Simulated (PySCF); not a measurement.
CBrCl₂F, SMILES FC(Cl)(Cl)Br. Atoms are numbered in the order given.

```xyz
5

F     -0.6116    -1.6097     0.0000
C     -0.4685    -0.2919     0.0000
Cl    -1.2302     0.3639     1.4487
Cl    -1.2302     0.3639    -1.4487
Br     1.4326     0.1105     0.0000
```
Charge 0, spin multiplicity 1.

Geometry optimised at PBE0-D3(BJ)/def2-SVP.

Calculation: ωB97X/def2-TZVP (PySCF).

ESP charges are fitted to the potential on shells at 1.4 to 2.0 van der Waals radii. Atomic charges (e):

```json
[
 {"atom": "F1", "IAO": "(withheld)", "Löwdin": "0.20", "meta-Löwdin": "-0.23", "ESP fit": "0.14", "Mulliken": "-0.11"},
 {"atom": "C2", "IAO": "(withheld)", "Löwdin": "-1.24", "meta-Löwdin": "0.29", "ESP fit": "-0.57", "Mulliken": "0.12"},
 {"atom": "Cl3", "IAO": "(withheld)", "Löwdin": "0.37", "meta-Löwdin": "-0.03", "ESP fit": "0.15", "Mulliken": "-0.01"},
 {"atom": "Cl4", "IAO": "(withheld)", "Löwdin": "0.37", "meta-Löwdin": "-0.03", "ESP fit": "0.15", "Mulliken": "-0.01"},
 {"atom": "Br5", "IAO": "(withheld)", "Löwdin": "0.30", "meta-Löwdin": "-0.01", "ESP fit": "0.13", "Mulliken": "0.01"}
]
```

Complete the blanks. (The exact figures need the calculation; the answer reports its results.)


- F1, IAO: -0.25
- C2, IAO: 0.24
- Cl3, IAO: -0.01
- Cl4, IAO: -0.01
- Br5, IAO: 0.03

Give the Mayer and Wiberg (Löwdin basis) orders of the bonds. (An estimate is asked for; the answer gives what the named calculation found.)


```tsv
bond	Mayer	Wiberg
F1–C2	1.13	1.85
C2–Cl3	1.19	1.71
C2–Cl4	1.19	1.71
C2–Br5	1.14	1.59
```
